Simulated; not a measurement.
Isolated molecules relaxed with PBE0-D4/def2-TZVP; ΔE leaves out vibrations. CBS: MP2 limit from def2 TZ/QZ plus the TZ coupled-cluster correction, frozen cores. For Ge outer-core shells are correlated without core-valence functions, which leaves a few kJ/mol of doubt a bond. Scalar relativity is left out up to krypton. Each species was taken in one conformer, which may not be the lowest.

Consider the redistribution: `[SiH3][SiH]1C=N1` + `CO[SiH2][GeH3]` → `[SiH3][SiH2][GeH3]` + `CO[SiH]1C=N1`.

```
             level  ΔE (kJ/mol)
    MP2/def2-TZVPP        -15.4
SCS-MP2/def2-QZVPP        -15.0
```

Q: What does CCSD(T)/CBS give? (Estimate.)

A: the program gave: -15.0 kJ/mol. The listed levels differ from it by -0.4, 0.0 kJ/mol.

Largest T1 diagnostic among the species: 0.017.

In def2-TZVPP, CCSD(T) changes the Hartree–Fock value by +9.4 kJ/mol (the triples alone add +2.6 kJ/mol) and MP2 changes it by +9.3 kJ/mol. From PBE to PBE0 (25 % exact exchange), in def2-TZVPP and without D4, ΔE moves by −5.4 kJ/mol.

CCSD(T)/CBS has its own doubt, a few kJ/mol and more with outer-core shells, so smaller differences from it don't rank the levels.

Wall-clock times of runs on species here (9 to 12 atoms): PBE0-D4/def2-TZVPP single point (4 runs), 2.6 to 3.7 s each; PBE0-D4/def2-TZVP vibrational analysis (3 runs), 1.8 to 2.8 min each. They ran on 2 to 4 threads of Arm Neoverse V1 or Arm Neoverse V2. The hosts were shared, so the times are rough. The program was a development build.
